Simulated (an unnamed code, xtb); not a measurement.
One start relaxed at several levels (xtb for GFN2-xTB, else the unnamed code in def2-TZVP; correlated levels with the program's default frozen cores; the unnamed code runs restricted): CH5NSi2, drawn as [H]/N=[Si]1/C[SiH2]1.

```xyz
9

N      0.0485     1.4896    -2.0552
Si     0.6367    -0.9151     0.8353
C     -0.9923    -0.0758     0.7391
Si    -0.0936     0.5845    -0.7344
H      0.9240     1.4749    -2.5966
H      1.7009    -0.2731     1.6211
H      0.7799    -2.2257     0.1843
H     -1.8388    -0.7435     0.4778
H     -1.1655     0.6841     1.5284
```
Charge 0, spin multiplicity 1.

MP2 started from a stationary point reached with PBE0-D3(BJ)/def2-TZVP. Bonds are judged by distance (1.2 times the sum of covalent radii, 1.32 for bridging hydrogen, 1.5 where pieces are held stiffly; atoms across a flat four-ring of two O, N, S or halogen bridges, and doubly bridged s-block atoms, are not joined).

```tsv
level	first stationary point	lowering from it (kcal/mol)	final structure	point group	C–Si bonds (Å)	N–Si bonds (Å)	Si–Si bonds (Å)	lowest mode (cm⁻¹)	rough cost (core-s, shared machine)
GFN2-xTB	minimum	0.0	same bonds	Cs	1.916 to 1.956	1.621	2.290	147	-
PBE0-D3(BJ)	minimum	0.0	same bonds	Cs	1.850 to 1.940	1.596	2.250	112	200
MP2	minimum	0.0	same bonds	Cs	[?]	[?]	[?]	[?]	600 (from a pre-relaxed start)
```

### Question
Estimate the withheld MP2 entries.

### Answer

- MP2, C–Si bonds (Å): 1.857 to 1.946
- MP2, N–Si bonds (Å): 1.612
- MP2, Si–Si bonds (Å): 2.260
- MP2, lowest mode (cm⁻¹): 104

GFN2-xTB: Another start of this set ends 50.3 kcal/mol lower at this level (bonds 3 C–H, 1 C–Si, 2 H–Si, 2 N–Si; Cs).
PBE0-D3(BJ): Another start of this set ends 56.2 kcal/mol lower at this level (bonds 3 C–H, 1 C–Si, 2 H–Si, 2 N–Si; Cs).
MP2: Another start of this set ends 64.8 kcal/mol lower at this level (bonds 3 C–H, 1 C–Si, 2 H–Si, 2 N–Si; Cs).
